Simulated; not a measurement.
Start from `N=C(O)F` and change one atom or group to get `N=C(O)[SiH2][SeH]`.

PBE0-D4/def2-TZVP geometries, multiplicity 1. Each molecule was computed in one conformer, which needn't be the lowest.

Scalar relativity is left out up to krypton.

```tsv
property	`N=C(O)F`
LUMO energy (PBE0/def2-TZVPP) / eV	0.84
HOMO energy (B3LYP/def2-TZVPP) / eV	-8.33
HOMO–LUMO gap (PBE/def2-TZVPP) / eV	6.83
HOMO–LUMO gap (ωB97M-V/def2-TZVPP) / eV	13.21
HOMO–LUMO gap (PBE0/def2-TZVPP) / eV	9.40
HOMO–LUMO gap (B3LYP/def2-TZVPP) / eV	8.74
```

Problem. What does the change do to each property? (An estimate is asked.)

Solution. The program gave:
```csv
property,`N=C(O)[SiH2][SeH]`,shift
LUMO energy (PBE0/def2-TZVPP) / eV,-0.76,-1.60
HOMO energy (B3LYP/def2-TZVPP) / eV,-6.87,1.46
HOMO–LUMO gap (PBE/def2-TZVPP) / eV,4.25,-2.58
HOMO–LUMO gap (ωB97M-V/def2-TZVPP) / eV,10.51,-2.70
HOMO–LUMO gap (PBE0/def2-TZVPP) / eV,6.34,-3.06
HOMO–LUMO gap (B3LYP/def2-TZVPP) / eV,5.90,-2.84
```

With PBE0 the HOMO rises by 1.46 eV and the LUMO falls by 1.60 eV, so the gap narrows by about 3.06 eV. PBE moves the HOMO by 1.15 eV and ωB97M-V by 1.63 eV.

B3LYP here is the variant with VWN-RPA as its local correlation; programs differ in this.

Spin–orbit coupling is left out; it splits and shifts lone-pair levels of the heavy atoms by tenths of an eV.

Positive LUMOs are unbound, so they and the gaps depend on the basis.

Wall-clock times of runs on species here (6 to 10 atoms): PBE0-D4/def2-TZVPP single point (2 runs), 1.2 to 4.3 s each on 2 to 4 threads; B97M-V/def2-TZVPP single point, 4.3 s on 2 threads; PBE0-D4/def2-TZVP vibrational analysis, 36 s on 2 threads; PBE0-D4/def2-TZVP relaxation (2 runs), 15 to 83 s each on 2 to 4 threads. They ran on Arm Neoverse V1 or Arm Neoverse V2. The hosts were shared, so the times are rough. The program was a development build.
